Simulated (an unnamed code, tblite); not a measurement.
Forces on cis-MnF2(acac)2 (C10H14F2MnO4) at its PBE-D4/def2-SVP geometry. The state is a quartet with charge 0.

The xTB rows come from tblite. Single mean-field runs in def2-TZVP are fitted with def2-universal-jkfit.

GFN2-xTB (tblite), largest force 1.11 eV/Å:

```xyz
31
positions Å, forces eV/Å
Mn   -0.918    0.187   -0.064    0.510   -0.104    0.036
F    -1.791    1.623   -0.585    0.005   -0.023    0.043
F    -2.342   -0.780    0.296    0.019    0.018   -0.042
O     0.740    1.117   -0.482   -0.149    0.810    0.623
C     1.110    2.213    0.068   -0.268   -0.456   -0.162
C     2.208    2.950   -0.656    0.366    0.301   -0.243
C     0.580    2.719    1.275    0.220   -0.092    0.108
C    -0.332    1.995    2.068   -0.290   -0.530   -0.224
C    -0.729    2.494    3.434   -0.113    0.229    0.484
O    -0.870    0.878    1.733    0.486    0.988   -0.137
H     2.602    3.805   -0.077   -0.243   -0.502   -0.300
H     3.030    2.246   -0.896   -0.451    0.390    0.164
H     1.810    3.317   -1.624    0.197   -0.194    0.576
H     0.980    3.662    1.668   -0.251   -0.538   -0.252
H    -0.170    3.398    3.734   -0.303   -0.513   -0.191
H    -0.571    1.690    4.180   -0.063    0.449   -0.433
H    -1.816    2.716    3.430    0.633   -0.110   -0.036
O    -0.903   -0.516   -1.857    0.036   -1.096    0.174
C    -0.803   -1.763   -2.147   -0.073    0.610    0.193
C    -1.174   -2.104   -3.568   -0.131   -0.181   -0.501
C    -0.359   -2.763   -1.260    0.249   -0.004   -0.073
C     0.159   -2.471    0.020   -0.100    0.528    0.141
C     0.772   -3.559    0.865    0.180   -0.414    0.280
O     0.175   -1.304    0.546   -0.365   -0.705   -0.661
H    -0.978   -3.163   -3.815   -0.102    0.597    0.164
H    -2.250   -1.882   -3.719    0.613   -0.146    0.123
H    -0.614   -1.446   -4.263   -0.292   -0.376    0.409
H    -0.310   -3.798   -1.622   -0.053    0.600    0.231
H     0.890   -4.511    0.316   -0.072    0.562    0.281
H     0.122   -3.728    1.750    0.341    0.094   -0.533
H     1.753   -3.220    1.251   -0.534   -0.191   -0.244
```

PBE0-D4/def2-TZVP (unnamed code), largest force 0.75 eV/Å:

```
Mn 0.341 -0.070 0.024
F 0.048 -0.257 0.029
F 0.147 0.217 -0.016
O -0.001 0.616 0.421
C -0.336 -0.300 0.170
C 0.109 0.026 -0.140
C 0.044 -0.176 0.016
C 0.057 -0.227 -0.421
C -0.092 -0.013 0.156
O 0.340 0.632 -0.061
H -0.221 -0.433 -0.249
H -0.401 0.324 0.151
H 0.150 -0.177 0.482
H -0.223 -0.512 -0.220
H -0.250 -0.446 -0.186
H -0.045 0.377 -0.381
H 0.526 -0.101 -0.045
O 0.051 -0.713 0.090
C 0.104 0.201 0.425
C -0.064 0.041 -0.165
C 0.109 0.145 -0.004
C -0.181 0.400 -0.200
C 0.072 -0.061 0.151
O -0.181 -0.579 -0.436
H -0.079 0.514 0.164
H 0.512 -0.112 0.117
H -0.240 -0.318 0.362
H -0.034 0.564 0.202
H -0.072 0.488 0.231
H 0.276 0.099 -0.447
H -0.465 -0.150 -0.221
```

r2SCAN0-D4/def2-TZVP (unnamed code), largest force 0.95 eV/Å:

```
Mn 0.279 -0.057 0.020
F 0.170 -0.449 0.108
F 0.345 0.345 -0.073
O -0.048 0.766 0.564
C -0.413 -0.409 0.152
C 0.165 0.064 -0.174
C 0.062 -0.173 0.033
C 0.031 -0.321 -0.505
C -0.112 0.014 0.225
O 0.440 0.788 -0.135
H -0.286 -0.559 -0.326
H -0.527 0.411 0.187
H 0.193 -0.238 0.617
H -0.282 -0.653 -0.278
H -0.327 -0.578 -0.239
H -0.068 0.479 -0.498
H 0.675 -0.141 -0.057
O 0.071 -0.894 0.172
C 0.106 0.300 0.508
C -0.083 0.023 -0.237
C 0.126 0.134 -0.018
C -0.212 0.531 -0.189
C 0.104 -0.116 0.192
O -0.264 -0.702 -0.588
H -0.105 0.667 0.210
H 0.662 -0.133 0.151
H -0.317 -0.400 0.472
H -0.040 0.718 0.256
H -0.095 0.631 0.303
H 0.359 0.137 -0.572
H -0.608 -0.184 -0.278
```

Wall times with 31 atoms in the input: PBE0-D4/def2-TZVP single point in the unnamed code, 12 s on one NVIDIA H100 GPU, with 2 threads; r2SCAN0-D4/def2-TZVP single point in the unnamed code, 18 s on one NVIDIA H100 GPU, with 2 threads. They ran on 2 threads of AMD EPYC 7R13, plus one NVIDIA H100 GPU. The times give a sense of scale, and aren't a controlled comparison. The hosts and some GPUs were shared, and the unnamed code was a development build.
